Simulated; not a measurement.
Values are calculated unless marked as measured or tabulated.
All-electron atom: Bh+ in [Rn] 5f14 6d4 7s2. Code: a radial shooting solver on a logarithmic mesh with Libxc functionals. Model: scalar-relativistic Kohn-Sham, LDA (Slater exchange, Perdew-Wang correlation), spin-polarised, spherical densities, finite nucleus; open shells are filled with parallel spins first (spin-orbit coupling, left out, can overturn this in heavy ions); Fermi nuclear charge, rms radius 5.97 fm (estimated from 0.836 A^(1/3) + 0.57 fm).

Radial electron density D(r) = 4 pi r^2 rho(r):

```
   r/bohr * D(r) (the largest magnitude, 218, reaches the edge; | marks zero)
0.0006411 |       *
0.0008759 |          *
 0.001197 |               *
 0.001635 |                    *
 0.002233 |                          *
 0.003051 |                                 *
 0.004168 |                                      *
 0.005694 |                                        *
 0.007779 |                                       *
  0.01063 |                                    *
  0.01464 |                                   *
  0.01999 |                                         *
  0.02732 |                                                    *
  0.03732 |                                                      *
  0.05098 |                                             *
  0.06965 |                                             *
  0.09515 |                                                      *
     0.13 |                                            *
   0.1776 |                                    *
   0.2426 |                                         *
   0.3315 |                        *
   0.4528 |               *
   0.6186 |              *
   0.8451 |        *
    1.155 |    *
    1.577 | *
    2.155 |*
    2.944 *
    4.022 *
    5.494 *
    7.506 *
```

D(r) has 5 maxima, at r = 0.00602, 0.0336, 0.0967, 0.229, 0.527 bohr, and minima at 0.0133, 0.0594, 0.167, 0.449 bohr, inside which lie 1.78, 10.57, 30.39, 63.16 electrons.

The run behind this took 0.34 s of wall time on one thread (processor not recorded).
